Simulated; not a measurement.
The same redistribution along the group B, Al, In.

Computed with an electronic-structure code on PBE0-D4/def2-TZVP structures; ΔE is electronic, products minus reactants. CBS: MP2 limit from def2 TZ/QZ plus the TZ coupled-cluster correction, frozen cores. This one scheme is used for every species. Functionals use def2-TZVPP. Elements past krypton have def2 core potentials. For In, Sn outer-core shells are correlated without core-valence functions, which leaves a few kJ/mol of doubt a bond. One conformer a species, not always the lowest.

```
                                                                           reaction  CCSD(T)/CBS(def2) (kJ/mol)
                     `COB(O)S` + `[SiH3][O][SnH3]` → `COB(O)O[SiH3]` + `[SH][SnH3]`                         -78
`C[O][Al]([OH])[SH]` + `[SiH3][O][SnH3]` → `C[O][Al]([OH])[O][SiH3]` + `[SH][SnH3]`                           ?
`C[O][In]([OH])[SH]` + `[SiH3][O][SnH3]` → `C[O][In]([OH])[O][SiH3]` + `[SH][SnH3]`                          25
```

(1) Fill in the missing values. (An estimate is asked.)

Largest T1 diagnostic: 0.016, for `C[O][In]([OH])[O][SiH3]`.

Results:

(1) Computed: `C[O][Al]([OH])[SH]` + `[SiH3][O][SnH3]` → `C[O][Al]([OH])[O][SiH3]` + `[SH][SnH3]`: -73.0 kJ/mol.

Wall times of runs on species here: PBE0-D4/def2-TZVP vibrational analysis (4 runs), 25 s to 2.3 min each. They ran on 2 to 4 threads of AMD EPYC 7R13 or Arm Neoverse V1 (where recorded), plus one NVIDIA H100 GPU for one of the runs. Some shared hosts and GPUs; development build.
